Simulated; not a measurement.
Reaction (ligand exchange at a Ga–O bond): `[OH][GaH][O][SiH3]` + CH₃OH → `C[O][GaH][OH]` + silanol

Program: an electronic-structure code. Geometries: PBE0-D4/def2-TZVP. ΔE: electronic, gas phase. CCSD(T)/CBS adds triple-zeta CCSD(T) − MP2 to the extrapolated MP2 energy (def2 sets, frozen cores). This one scheme is used for every species. DFT in def2-TZVPP. B3LYP here is the variant with VWN-RPA as its local correlation; programs differ in this. For Ga outer-core shells are correlated without core-valence functions, which leaves a few kJ/mol of doubt a bond. Scalar relativity is left out up to krypton. Each species was taken in one conformer, which may not be the lowest.

```tsv
level	ΔE (kcal/mol)
B3LYP	4.7
CCSD(T)/def2-SVP	5.7
SCS-MP2/def2-TZVPP	5.3
SCS-MP2/def2-QZVPP	5.4
```

**Question.** What does CCSD(T)/CBS give? (Best estimate.)

**Answer.** The calculation gave: +5.2 kcal/mol. The listed levels differ from it by -0.5, 0.5, 0.1, 0.2 kcal/mol.

Largest T1 diagnostic among the species: 0.015.

In def2-TZVPP, CCSD(T) changes the Hartree–Fock value by −1.6 kcal/mol (the triples alone add −0.2 kcal/mol) and MP2 changes it by −1.8 kcal/mol. From PBE to PBE0 (25 % exact exchange), in def2-TZVPP and without D4, ΔE moves by +0.9 kcal/mol. Leaving LDA and LC-ωPBE aside and taking each functional with its dispersion term where it has one, the values, not all of them listed here, spread over 1.9 kcal/mol, from revPBE-D4 to BHLYP-D4.

CCSD(T)/CBS has its own doubt, a few kJ/mol and more with outer-core shells, so smaller differences from it don't rank the levels.

Wall times of runs on species here (6 to 9 atoms): revPBE-D4/def2-TZVPP single point (4 runs), 0.8 to 1.9 s each on 2 to 4 threads; CCSD(T)/def2-QZVPP single point (2 runs), 30 to 87 s each on 2 threads, plus one NVIDIA H100 GPU for one of the runs. They ran on AMD EPYC 7R13 or Intel Xeon 6975P-C (where recorded). Some hosts and some GPUs were shared, so the times are rough. The program was a development build.
